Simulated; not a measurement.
Species: Am LXII. Configuration: [Ar] 3d10 4s2 4p4. Calculated with a radial shooting solver on a logarithmic mesh with Libxc functionals: non-relativistic Kohn-Sham, TPSS, spin-polarised, spherical densities, point nucleus; open shells are filled with parallel spins first (spin-orbit coupling, left out, can overturn this in heavy ions); meta-GGA in the generalised Kohn-Sham scheme; relativity is left out, which matters for an element this heavy.

Unscreened Slater integrals over Kohn-Sham orbitals (cm^-1). They are taken over the spin-up orbitals.

F0(4p,4p): 646050
F2(4p,4p): 336070
F0(4p,4s): 639810
G1(4p,4s): 427040
F0(4p,3d): 819040
F2(4p,3d): 237620
G1(4p,3d): 76368
G3(4p,3d): 77565
F0(4s,4s): 634320
F0(4s,3d): 802560
G2(4s,3d): 71594
F0(3d,3d): 1502900
F2(3d,3d): 777880
F4(3d,3d): 503400

Derived for the open shells (J is the average intra-shell exchange parameter used in DFT+U). 4p: J = F2/5 = 67210 cm^-1.

Time and hardware: the calculation behind this took 0.14 s of wall time on one thread (processor not recorded).
